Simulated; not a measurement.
Reactions of FH$_{5}$OSSi$_{2}$ (`O[SiH](F)[SiH2]S`).

Gas-phase electronic energies from the program, PBE0-D4/def2-TZVP geometries. CCSD(T)/CBS is the MP2 limit (def2-TZVPP, def2-QZVPP) plus CCSD(T) − MP2 in def2-TZVPP, frozen cores. This one scheme is used for every species. No spin–orbit coupling; open shells (•) take unrestricted orbitals. Each species was taken in one conformer, which may not be the lowest.

(1) Order these by ΔE at CCSD(T)/CBS, lowest first. (Estimate.)
A. `O[SiH](F)[SiH2]S` + CH₃NH₂ → `NC[SiH2]S` + `O[SiH2]F`
B. `O[SiH](F)[SiH2]S` + `O[SiH2][SiH3]` → `[SiH3][SiH2]O[SiH2]S` + `O[SiH2]F`
C. `O[SiH](F)[SiH2]S` + silanol → `O[SiH2][SiH](O)F` + `[SiH3]S`
D. `O[SiH](F)[SiH2]S` + `OCS` → `SCO[SiH2]S` + `O[SiH2]F`
E. `O[SiH](F)[SiH2]S` + `OCO` → `OCO[SiH2]S` + `O[SiH2]F`
F. `O[SiH](F)[SiH2]S` + NH₃ → `N[SiH2][SiH](O)F` + H₂S
G. `O[SiH](F)[SiH2]S` → `[SH]`• + `O[SiH](F)[SiH2]`•
H. `O[SiH](F)[SiH2]S` + `N[SiH3]` → `O[SiH](F)N[SiH3]` + `[SiH3]S`

Largest T1 diagnostic: 0.014, for `O[SiH](F)[SiH2]`•.

## Answers

(1) B (-128.9 kJ/mol), D (-116.9 kJ/mol), E (-106.8 kJ/mol), H (-94.1 kJ/mol), A (-0.1 kJ/mol), C (+10.0 kJ/mol), F (+23.0 kJ/mol), G (+374.9 kJ/mol).

Wall times of runs on species here (2 to 13 atoms): PBE0-D4/def2-TZVPP single point (20 runs), 0.25 to 6 s each; PBE0-D4/def2-TZVP vibrational analysis (12 runs), 2.9 to 84 s each. They ran on 2 to 4 threads of various AMD EPYC, Arm Neoverse and Intel Xeon processors (where recorded). Some hosts were shared, so the times are rough. The program was a development build.
